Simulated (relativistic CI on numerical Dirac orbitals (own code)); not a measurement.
**Rn LXXXII: sensitivity of the levels to the model**

Base calculation: Dirac-Coulomb-Breit CI, orbitals from a KLI potential per configuration, model QED, unscaled Slater integrals.

CI space (outside the closed core 1s2): 2s²2p, 2s2p², 2p³, 2s²3s, 2p²3s, 2s²3p, 2p²3p, 2p²3d, 2s²3d, 2s2p3s, 2s2p3p, 2s2p3d, 2s²4s, 2s²4p, 2s²4d, 2s²4f. Levels of other configurations are missing.

The lowest level and the first level of each name with at least 55 % of one term (blank where a level has no safe partner in the second run):

```csv
Level,Base (eV),Shift (eV)
2s²2p ²P°1/2,0.0,0.0
2s²2p ²P°3/2,2950.8,+6.6
2s2p² ⁴P3/2,3205.2,-2.6
2s2p² ²D5/2,3248.5,-2.3
2s2p² ²P1/2,3342.3,-2.0
2s2p² ²D3/2,3343.3,-1.9
2s2p² ⁴P5/2,6174.3,-2.6
2s2p² ²S1/2,6310.4,-2.5
2s2p² ²P3/2,6311.1,-2.0
2p³ ⁴S°3/2,6598.4,-2.5
2p³ ²D°5/2,6620.7,-2.2
2p³ ²P°1/2,6694.6,-4.3
2s²3s ²S1/2,15237.6,+11.0
2s²3p ²P°1/2,15352.9,+12.3
2s2p3s ⁴P°1/2,15478.6,-3.7
2s2p3s ⁴P°3/2,15511.0,-1.5
2s2p3s ²P°1/2,15552.8,-2.5
2s2p3p ⁴D1/2,15575.3,-2.0
2s²3p ²P°3/2,16224.1,+8.8
2s²3d ²D3/2,16291.5,+8.8
2s2p3d ⁴F°3/2,16517.8,-2.9
2s²3d ²D5/2,16520.1,+2.0
```

At this charge energies of transitions that change n are usually good to better than 1 %, and those within a shell (Δn = 0) to a few per cent.

(1) One thing was changed in a second run, which moved the levels as shown. Which?
A. Breit term removed
B. QED terms removed
C. configuration mixing switched off
D. P86 correlation estimate

Results:

(1) C. Configuration mixing switched off. Without mixing, levels that were pushed by configurations of the same parity and J return to their single-configuration places.

LS names give the leading component of a level, which can be under half, so a name can repeat, a term be missing and a line seem to break the LS rules.

Two timed runs behind this took 0.34 s of wall time each, on one thread (processor not recorded).
